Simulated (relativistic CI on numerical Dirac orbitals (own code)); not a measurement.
Bh⁸³⁺: q coefficients and field-shift factors

Method of calculation: Dirac-Coulomb-Breit CI, separate exchange-only KLI orbitals for each configuration, derivatives by finite differences, unscaled Slater integrals, QED left out (own radial code, finite nucleus).

Configuration list (outside the closed core [Ne]): 3s2 3p6 3d6, 3s2 3p5 3d7, 3s2 3p4 3d8, 3s 3p6 3d7, 3p6 3d8, 3s 3p5 3d8, 3s2 3p6 3d5 4s, 3s2 3p6 3d5 4p. Levels of other configurations are missing.

With x = (α/α₀)² − 1 an excitation energy changes as ω = ω₀ + qx; K = 2q/ω₀ is the relative enhancement. Terms are leading LS components, so labels can repeat. The field-shift factor is F = δν/δ⟨r²⟩ for the transition from the lowest level.

Lowest level 3s2 3p6 3d6 3F_4.

| Level | ω₀ (cm⁻¹) | q (cm⁻¹) | K | F (GHz/fm²) |
| --- | --- | --- | --- | --- |
| 3s2 3p6 3d6 3P_2 | 119954 | 27220 | 0.454 | 0.281 |
| 3s2 3p6 3d6 3P_0 | 402117 | 72430 | 0.36 | 22 |
| 3s2 3p6 3d6 5D_4 | 3119159 | 3.345e+06 | 2.14 | 631 |
| 3s2 3p6 3d6 5D_3 | 3128387 | 3.369e+06 | 2.15 | 631 |
| 3s2 3p6 3d6 3H_6 | 3191727 | 3.287e+06 | 2.06 | 632 |
| 3s2 3p6 3d6 5D_1 | 3201443 | 3.386e+06 | 2.12 | 635 |
| 3s2 3p6 3d6 3G_5 | 3205652 | 3.313e+06 | 2.07 | 632 |
| 3s2 3p6 3d6 3F_2 | 3323240 | 3.359e+06 | 2.02 | 631 |
| 3s2 3p6 3d6 3D_3 | 3339376 | 3.347e+06 | 2 | 636 |
| 3s2 3p6 3d6 3P_0 | 3449421 | 3.356e+06 | 1.95 | 638 |
| 3s2 3p6 3d6 1G_4 | 3528092 | 3.352e+06 | 1.9 | 647 |
| 3s2 3p6 3d6 3F_3 | 3557401 | 3.368e+06 | 1.89 | 646 |
| 3s2 3p6 3d6 3P_1 | 3564729 | 3.402e+06 | 1.91 | 647 |

At this charge energies of transitions that change n are usually good to better than 1 %, and those within a shell (Δn = 0) to a few per cent.
